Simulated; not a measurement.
Input:

```yaml
crystal:
  periodic: [false, false, false]
  atoms:
    - { symbol: Si, position_ang: [-0.6288, -0.5417, -0.5707] }
    - { symbol: Cl, position_ang: [0.9432, -2.235, 0.3668] }
    - { symbol: H, position_ang: [0.0211, -0.9756, -1.7988] }
    - { symbol: H, position_ang: [-1.3748, -0.9401, 0.6101] }
    - { symbol: "N", position_ang: [-1.8335, 0.4642, -1.2837] }
    - { symbol: H, position_ang: [1.274, 0.3983, 1.3757] }
    - { symbol: "N", position_ang: [0.7445, 0.856, 0.2404] }
    - { symbol: H, position_ang: [1.5704, -1.3162, 1.7151] }
    - { symbol: F, position_ang: [1.7534, -0.2661, 2.2628] }
    - { symbol: H, position_ang: [-1.7202, 0.9174, -2.1731] }
    - { symbol: H, position_ang: [-2.556, 0.9078, -0.7423] }
    - { symbol: H, position_ang: [1.5169, 0.9878, -0.396] }
    - { symbol: H, position_ang: [0.2897, 1.7433, 0.3937] }
basis:
  gaussian: { orbitals: def2-SVP }
hamiltonian:
  xc: pbe0
  dispersion: d4
relax:
  f_tol: 0.15
  max_steps: 25
  restrain:
    - { distance: [0, 6], at: 1.82, k: 30.0 }
    - { distance: [5, 8], at: 0.88, k: 30.0 }
    - { distance: [7, 1], at: 1.33, k: 30.0 }
    - { distance: [0, 1], at: 3.43, k: 30.0 }
    - { distance: [5, 6], at: 2.32, k: 30.0 }
    - { distance: [7, 8], at: 2.18, k: 30.0 }
```

Launched with:

```bash
$ dft run input.yaml --threads 2 --pin off --max-ram 3072MiB --backend cpu --events-out ev --progress --plain --runs-dir out
```

Hardware: 2 threads of Intel(R) Xeon(R) Platinum 8488C (Sapphire Rapids), on a shared host.

**Question.** Roughly how long does this run take, and how much memory?

**Answer.** 36 s, with a peak of 0.31 GiB, for 10 ionic steps.
